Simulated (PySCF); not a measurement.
ThF: energy against distance

Set-up: basis Th ANO-RCC-VDZP, F ANO-RCC-VDZP; spin-free X2C with a Gaussian nucleus; PySCF 2.14. Energies in eV from Th (6d2 7s2) + F in their ground configurations at the same level. State: doublet, about 0.2 electrons in the 5f shell (Mulliken).

All columns are BLYP. A positive dipole means Th(−)F(+).

| R (Å) | E (eV) | μ (D) | Mulliken charge on Th (basis-dependent) | HOMO (eV) | LUMO (eV) | Mayer bond order | ⟨S²⟩ |
| --- | --- | --- | --- | --- | --- | --- | --- |
| 1.762 | -5.382 | -0.31 | 0.11 | -2.82 | -2.29 | 1.49 | 0.76 |
| 1.844 | -6.272 | -0.78 | 0.19 | -2.95 | -2.42 | 1.39 | 0.76 |
| 1.926 | -6.778 | -1.23 | 0.25 | -3.08 | -2.55 | 1.30 | 0.76 |
| 1.988 | -6.973 | -1.55 | 0.29 | -3.18 | -2.65 | 1.25 | 0.77 |
| 2.049 | -7.050 | -1.86 | 0.32 | -3.28 | -2.75 | 1.19 | 0.77 |
| 2.111 | -7.037 | -2.17 | 0.35 | -3.38 | -2.85 | 1.15 | 0.77 |
| 2.192 | -6.917 | -2.56 | 0.39 | -3.51 | -2.97 | 1.09 | 0.77 |
| 2.295 | -6.656 | -3.04 | 0.43 | -3.66 | -3.13 | 1.03 | 0.78 |
| 2.418 | -6.250 | -3.60 | 0.47 | -3.84 | -3.30 | 0.96 | 0.79 |
| 2.582 | -5.647 | -4.32 | 0.51 | -4.05 | -3.52 | 0.89 | 0.81 |

A fit through these points gives, at Re = 2.069 Å, μ = -1.96 D and dμ/dR = -4.97 D/Å; the reduced mass is 17.56 u.

Q: How strong is the fundamental in the double-harmonic approximation, I = 42.26·(dμ/dR)²/μred km/mol?

A: I = 42.26·(-4.97)²/17.56 = 59.4 km/mol at BLYP.

These are scalar-relativistic numbers at best; spin–orbit coupling would shift them, the dissociation energy most. With d or f electrons several states lie close, and the lowest PBE0 determinant need not be the measured ground state.
